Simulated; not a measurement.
Input (B3LYP-D3(BJ)/def2-TZVP):

Input:
```yaml
crystal:
  periodic: [false, false, false]
  atoms:
    - {symbol: B, position_ang: [-0.80089408, 0.09426403, -0.03888535]}
    - {symbol: N, position_ang: [0.82484568, -0.09001338, 0.04440578]}
    - {symbol: H, position_ang: [-1.22530483, -0.63243491, -0.84992766]}
    - {symbol: H, position_ang: [-0.96478194, 1.24374121, -0.29379279]}
    - {symbol: H, position_ang: [-1.23816953, -0.15760325, 1.09210858]}
    - {symbol: H, position_ang: [0.99464252, -1.04056405, 0.26873552]}
    - {symbol: H, position_ang: [1.21189307, 0.56463781, 0.68401330]}
    - {symbol: H, position_ang: [1.18211488, 0.04232093, -0.87996843]}
basis:
  gaussian:
    orbitals: def2-TZVP
hamiltonian:
  xc: b3lyp
  dispersion: d3bj
total_charge: -1
magnetization: {spin_polarized: true, initial_magnetization: 1}
relax: {f_tol: 0.002, max_steps: 150}
```

End of the output:

```
mean field: 0.29 GiB planned
mean field -2264.20456267 eV, -83.2079829451 hartree, gradient 2.1e-5 eV, S^2 0.750660; 0 other end points of the search recorded, 0 dependent functions left out
the calculation of the forces begins
reference -2264.20481571 eV, -83.2079922442 hartree; 10, 9 occupied and 88, 89 virtual orbitals, 588 factors
relax step   5: F+E_penalty+E_count = -2264.35671571 eV  Δ(F+E_penalty+E_count) = -5.429e-5 eV  max|allowed force component| = 5.278e-3 eV/Å  Δτ_max = 0.0048 Å  (23 SCF iters, accepted)
these checks for a lower state are left out or cut short: starts, cluster_reference, orbital_swaps, neighbouring_geometries, increment
integrals: 0.02 GiB planned
588 factors; their error is unknown
mean field: 0.28 GiB planned
mean field -2264.20456326 eV, -83.2079829668 hartree, gradient 1.1e-5 eV, S^2 0.750659; 0 other end points of the search recorded, 0 dependent functions left out
the calculation of the forces begins
reference -2264.20481630 eV, -83.2079922658 hartree; 10, 9 occupied and 88, 89 virtual orbitals, 588 factors
relax step   6: F+E_penalty+E_count = -2264.35671882 eV  Δ(F+E_penalty+E_count) = -3.114e-6 eV  max|allowed force component| = 1.728e-4 eV/Å  Δτ_max = 0.0014 Å  (22 SCF iters, accepted)
integrals: 0.02 GiB planned
588 factors; their error is unknown
mean field: 0.28 GiB planned
mean field evaluation 64: about -2264.2046 eV, gradient 1.0e-5 eV
mean field -2264.20456326 eV, -83.2079829668 hartree, gradient 1.2e-5 eV, S^2 0.750659; 1 other end points of the search recorded, 0 dependent functions left out
the calculation of the forces begins
reference -2264.20481630 eV, -83.2079922658 hartree; 10, 9 occupied and 88, 89 virtual orbitals, 588 factors
Total energy: -2264.35697186 eV, -83.2135838795 hartree
Atom 0 at    -0.827108     0.112837    -0.018621 Å, force     0.000071     0.000026    -0.000023 eV/Å
Atom 1 at     0.788430    -0.102121     0.024381 Å, force    -0.000099    -0.000004    -0.000040 eV/Å
Atom 2 at    -1.282748    -0.655090    -0.849663 Å, force     0.000005    -0.000007     0.000173 eV/Å
Atom 3 at    -1.040058     1.273148    -0.328885 Å, force    -0.000012    -0.000145    -0.000062 eV/Å
Atom 4 at    -1.264937    -0.132349     1.093191 Å, force     0.000046     0.000130    -0.000099 eV/Å
Atom 5 at     1.074838    -1.075170     0.284696 Å, force     0.000020     0.000045    -0.000142 eV/Å
Atom 6 at     1.275463     0.518396     0.713125 Å, force    -0.000020    -0.000145     0.000056 eV/Å
Atom 7 at     1.260466     0.084696    -0.891534 Å, force    -0.000012     0.000100     0.000138 eV/Å
Dipole moment:     0.233227    -0.031065     0.006195 e Å
```
